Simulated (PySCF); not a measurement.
# Finite-field polarisability of Al- (aluminium, charge -1)

[Ne] 3s2 3p2, high-spin 3P determinant. All numbers are calculated (PySCF 2.14, scalar relativity by spin-free X2C-1e, in aug-cc-pVTZ-DK (6s5p3d2f, 50 functions)). Frozen: [Ne]. Energy changes in a uniform field (μhartree):

| axis | F (au) | HF | MP2 | CCSD | CCSD(T) |
| --- | --- | --- | --- | --- | --- |
| x | 0.0011 | -93.108 | -83.066 | -89.610 | -90.050 |
| x | 0.0022 | -372.455 | -332.511 | -358.467 | -360.213 |
| y | 0.00074 | -99.266 | -87.117 | -91.933 | -91.732 |
| y | 0.00148 | -399.103 | -348.203 | -368.428 | -367.444 |

By symmetry the remaining axis equals y.

**Question.** Derive α along x at CCSD(T) from the two fields.

**Answer.** With ΔE = −αF²/2 − γF⁴/24, α = −(16 ΔE(F) − ΔE(2F))/(6F²) = 148.8 bohr³.

**Question.** And the mean polarisability at each level?

**Answer.** The components xx, yy, zz at CCSD(T) are 148.8, 334.9, 334.9, the third axis being equal by symmetry to one of the two computed. Means: HF 292.6, MP2 257.9, CCSD 273.1, CCSD(T) 272.9 bohr³.

The polarisability of an anion needs two sets of diffuse s and p functions; this basis lacks them, so these values show the method and not the converged property.
